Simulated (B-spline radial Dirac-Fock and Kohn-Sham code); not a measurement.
## Magnetic form factor of the 4d shell of Es⁵⁵⁺

System: einsteinium as Es⁵⁵⁺, 1s2 2s2 2p6 3s2 3p6 3d10 4s2 4p6 4d8.

Level of theory: Dirac-Fock densities; a B-spline atomic structure program. ⟨j_K⟩ is the integral of the 4d radial density with the spherical Bessel function j_K(4πsr), s = sin θ/λ.

```
s (Å⁻¹)    ⟨j0⟩    ⟨j2⟩    ⟨j4⟩
      0  1.0000  0.0000  0.0000
   0.05  0.9983  0.0007  0.0000
    0.1  0.9932  0.0027  0.0000
   0.15  0.9849  0.0060  0.0000
    0.2  0.9732  0.0107  0.0000
   0.25  0.9584  0.0165  0.0001
    0.3  0.9406  0.0235  0.0002
   0.35  0.9200  0.0315  0.0004
    0.4  0.8966  0.0405  0.0006
   0.45  0.8707  0.0504  0.0010
    0.5  0.8426  0.0609  0.0015
    0.6  0.7805  0.0838  0.0029
    0.7  0.7122  0.1079  0.0052
    0.8  0.6399  0.1323  0.0084
    0.9  0.5655  0.1558  0.0126
      1  0.4911  0.1775  0.0180
    1.1  0.4185  0.1966  0.0246
    1.2  0.3494  0.2123  0.0322
    1.4  0.2265  0.2320  0.0500
    1.6  0.1293  0.2350  0.0698
```

Radial moments of the shell: ⟨r²⟩ = 0.09194, ⟨r⁴⟩ = 0.01236, ⟨r⁶⟩ = 0.002179 in powers of bohr.

Values without a named source are computed, but for edge energies of neutral atoms, which are taken from tables.
